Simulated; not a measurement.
The plutonium ion Pu44+, configuration [Kr] 4d10 4f4.

All-electron calculation, non-relativistic Kohn-Sham, PBE, spin-polarised, spherical densities, point nucleus; open shells are filled with parallel spins first (spin-orbit coupling, left out, can overturn this in heavy ions); relativity is left out, which matters for an element this heavy. Program: a radial shooting solver on a logarithmic mesh with Libxc functionals.

Energy parts (Ry):
| part | energy |
|---|---|
| total | -51645.2963 |
| kinetic | 51639.1824 |
| electron-nucleus | -115202.3788 |
| Hartree | 12664.5196 |
| exchange-correlation | -746.6195 |

Orbitals (lengths in bohr, moments of r in powers of bohr):
orbital  occ.  eigenvalue (Ry)      <r>
1s down     1        -7858.591  0.01608
1s up       1        -7858.590  0.01608
2s up       1        -1482.488  0.06726
2s down     1        -1482.445  0.06725
2p up       3        -1439.740  0.05670
2p down     3        -1439.715  0.05670
3s up       1        -476.2317   0.1660
3s down     1        -475.5374   0.1659
3p up       3        -455.6014   0.1573
3p down     3        -454.9770   0.1572
3d up       5        -417.2420   0.1362
3d down     5        -416.8038   0.1360
4s up       1        -207.8064   0.3347
4s down     1        -207.2294   0.3351
4p up       3        -198.2184   0.3310
4p down     3        -197.6295   0.3315
4d up       5        -180.7125   0.3200
4d down     5        -180.0754   0.3206
4f up       4        -157.8890   0.2927
4f down     0        -157.0936   0.2933

The highest occupied level is 4f up at -2148.2 eV. Summed over all electrons, <r^2> = 3.039 bohr^2, which gives a Langevin (diamagnetic) susceptibility term of -2.41 x 10^-6 cm^3/mol. The spin density at the nucleus is -6.57 e/bohr^3 (1s 0.02, 2s -2.85, 3s -13.89, 4s 10.15). Virial ratio -V/T = 2.00012. The density falls to 0.001 e/bohr^3 at r = 0.94 bohr.

Time and hardware: the run behind this took 0.16 s of wall time on one thread (processor not recorded).
